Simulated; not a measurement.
Reactions of `C[SiH](O)S[SiH3]`.

Isolated molecules relaxed with PBE0-D4/def2-TZVP; ΔE leaves out vibrations. CCSD(T)/CBS adds triple-zeta CCSD(T) − MP2 to the extrapolated MP2 energy (def2 sets, frozen cores). This one scheme is used for every species, atoms too. For atomizations the MP2-based limit and the directly extrapolated one differ by several kJ/mol either way, and by 10 to 25 for some Ge, Se and Sn compounds, so smaller differences from it don't rank the levels. Functionals use def2-TZVPP. Open shells (•) are unrestricted, without spin–orbit coupling. Spin–orbit coupling would lower the free atoms: a little for C, O, S, Si. For Ge, Mg outer-core shells are correlated without core-valence functions, so the limit isn't a true one: a few kJ/mol of doubt a bond, and 10 to 20 or more in all where bonds break to atoms. Scalar relativity is left out up to krypton. One conformer a species, not always the lowest.

| reaction | PBE0-D4 (kcal/mol) |
| --- | --- |
| `C[SiH](O)S[SiH3]` + NH₃ → `N[SiH](O)S[SiH3]` + CH₄ | -14.3 |
| `C[SiH](O)S[SiH3]` → `[CH2]` (triplet) + `O[SiH2]S[SiH3]` | 116.2 |
| `C[SiH](O)S[SiH3]` + H₂ → `O[SiH2]S[SiH3]` + CH₄ | -3.8 |
| `C[SiH](O)S[SiH3]` + `C[O][Mg][OH]` → `C[O][Mg][O][SiH3]` + `C[SiH](O)S` | -12.1 |
| `C[SiH](O)S[SiH3]` + `CCBS` → `CCBS[SiH3]` + `C[SiH](O)S` | 2.8 |
| `C[SiH](O)S[SiH3]` + `[OH][GeH3]` → `[SiH3][O][GeH3]` + `C[SiH](O)S` | -7.0 |
| `C[SiH](O)S[SiH3]` → `CS[SiH3]` + `O[SiH]` | 80.2 |
| `C[SiH](O)S[SiH3]` + `O[Si](Cl)(Cl)Cl` → `[SiH3]O[Si](Cl)(Cl)Cl` + `C[SiH](O)S` | -7.9 |
| `C[SiH](O)S[SiH3]` → `C[SiH](O)S` + `[SiH2]` | 74.2 |
| `C[SiH](O)S[SiH3]` → C• + 8 H• + O• + S• + 2 Si• | 1072.1 |

(1) Give the CCSD(T)/CBS values in the same order. (Best estimate.)

Largest T1 diagnostic: 0.016, for `O[SiH]`.

## Answers

(1) The program gave: -15.1, 116.5, -3.7, -15.2, 2.5, -9.6, 77.8, -10.6, 71.1, 1083.1 kcal/mol.

Wall-clock times of runs on species here (2 to 14 atoms): PBE0-D4/def2-TZVPP single point (19 runs), 0.05 to 6 s each on 2 to 4 threads, plus one NVIDIA H100 GPU for one of the runs; PBE0-D4/def2-TZVP vibrational analysis (17 runs), 0.15 s to 4.3 min each on 2 to 4 threads. They ran on various AMD EPYC, Arm Neoverse and Intel Xeon processors (where recorded). Some hosts and some GPUs were shared with other jobs. The program was a development build.
